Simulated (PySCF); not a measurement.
The PySCF input:
```python
from pyscf import gto, scf, dft

mol = gto.M(
    atom='''
B    -0.05218726   -0.03300812   -0.16800771
F    -0.91427605   -0.93280792   -0.02943810
F    -0.04161987    1.24032412   -0.50738048
F     1.06068224   -0.52116523    0.47946218
''',
    basis='cc-pvdz',
    charge=1,
    spin=1,
    verbose=4,
)

mf = dft.UKS(mol)
mf.xc = 'pbe0'
mf.kernel()
g = mf.nuc_grad_method()
grad = g.kernel()
```

Problem. Estimate the number of basis functions that PBE0/cc-pVDZ, gradient (PySCF) returns for this input.

Solution. 56

Problem. Predict the <S^2> from PBE0/cc-pVDZ, gradient.

Solution. 0.755

These values belong to the state on which the SCF converged, which isn't shown to be the lowest.
